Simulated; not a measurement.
Trial structure: TaCl5 (intended: SMILES [Cl][Ta]([Cl])([Cl])([Cl])[Cl]), all coordinates scaled by 0.88.

```xyz
6

Ta     0.0026     0.0047    -0.0017
Cl     1.4053    -0.5196     1.3724
Cl    -1.4119     0.5137    -1.3696
Cl     0.2586     1.9216     0.4599
Cl     1.0922    -0.8395    -1.4384
Cl    -1.3468    -1.0808     0.9773
```
Charge 0, spin multiplicity 1.

Level of theory: PBE0/def2-TZVP with def2 ECPs, restricted as run.

After 5 energy evaluations the energy has fallen by 650.8 kJ/mol and the intended bonds are there. The end point (D3h): minimum.

Final geometry:
```xyz
6

Ta     0.0001     0.0000     0.0000
Cl     1.6090    -0.5901     1.5660
Cl    -1.6090     0.5905    -1.5656
Cl     0.2962     2.1944     0.5229
Cl     1.2487    -0.9563    -1.6439
Cl    -1.5449    -1.2385     1.1205
```

Spin–orbit coupling is left out, which matters for heavy atoms. Bonds are judged by distance (1.2 times the sum of covalent radii, 1.32 for bridging hydrogen, 1.5 where pieces are held stiffly; atoms across a flat four-ring of two O, N, S or halogen bridges, and doubly bridged s-block atoms, are not joined).
